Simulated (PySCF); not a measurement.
Species: Al(NH2Me)F3, CH₅AlF₃N.
Geometry (PBE0-D3(BJ)/def2-SVP, Å), atoms numbered from 1 in this order:
```
atom  x, y, z in Å
Al1   -0.225   -0.309   -1.502
N2    -0.243   -0.500    0.485
C3     0.420    0.649    1.127
H4     0.218   -1.375    0.744
H5    -1.210   -0.587    0.806
H6     0.409    0.578    2.224
H7     1.457    0.689    0.769
H8    -0.088    1.565    0.801
F9     1.419   -0.386   -1.785
F10   -0.921    1.204   -1.641
F11   -1.139   -1.613   -1.996
```

Jobs on this species (11 atoms, 58 electrons) with PySCF (density fitting). Hardware of each: Intel Xeon 6975P-C, one thread (shared host). The host was shared with other jobs, so the times are rough. Peak memory is the resident size of the whole Python process, interpreter and libraries included.

```csv
level and settings,work,basis functions,SCF cycles,wall time,peak memory
B3LYP/pcSseg-1 (pcSseg-2 on Al),shieldings,153,?,?,?
PBE0/pcSseg-1 (pcSseg-2 on Al),"shieldings, charges and field gradients, density and orbital grids written",153,?,?,?
PBE/pcSseg-1 (pcSseg-2 on Al),shieldings,153,14,12 s,0.77 GiB
B3LYP/def2-SVPD,"15 singlets by full TDDFT, 4 Tamm–Dancoff triplets, polarisability, density and orbital grids written",173,13,19 s,0.79 GiB
"delta-SCF UKS SCAN, pcX-2 on the ionised atom, pcseg-1 elsewhere, spin-free X2C","ΔSCF core ionisation, 5 holes",155,75,19 s,0.46 GiB
"PBE0-D3(BJ)/def2-SVP, grid level 1",geometry optimisation from a GFN2-xTB start shaken at random,113,57,29 s,0.46 GiB
```

Fill in the missing figures.

- B3LYP/pcSseg-1 (pcSseg-2 on Al); shieldings: 8.4 s, 0.77 GiB, 13 SCF cycles
- PBE0/pcSseg-1 (pcSseg-2 on Al); shieldings, charges and field gradients, density and orbital grids written: 13 s, 0.77 GiB, 13 SCF cycles

What do all jobs in the table cost together?

About 1.7 min; the longest takes about 29 % of that, and about 3.5 times as long as the shortest.
